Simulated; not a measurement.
Results of a calculation; reference values are marked as such.
Task: The curium ion Cm36+, [Kr] 4d10 4f14. Level of theory: non-relativistic Kohn-Sham, exchange-only B88, spin-polarised, spherical densities, point nucleus (a radial shooting solver on a logarithmic mesh with Libxc functionals). Every spin shell is full or empty, so the densities are truly spherical. Functionals are evaluated on that one density, not self-consistently. Rank these exchange functionals by their error against the exact value of the orbitals, and give that value: LDA, B88, PBE, RPBE, PW91, OPTX, B86b, APBE, r2SCAN, TASK, MVS.

Result: Exact: -420.250 hartree. From best to worst, with 100 (|E| - |E exact|)/|E exact| (equal figures are ties): APBE +0.04, MVS -0.08, B88 -0.12, PW91 -0.17, B86b -0.20, r2SCAN -0.34, RPBE -0.38, PBE -0.53, TASK -1.73, OPTX +1.90, LDA -3.98.

Timing: the run behind this took 0.29 s on one thread (processor not recorded).
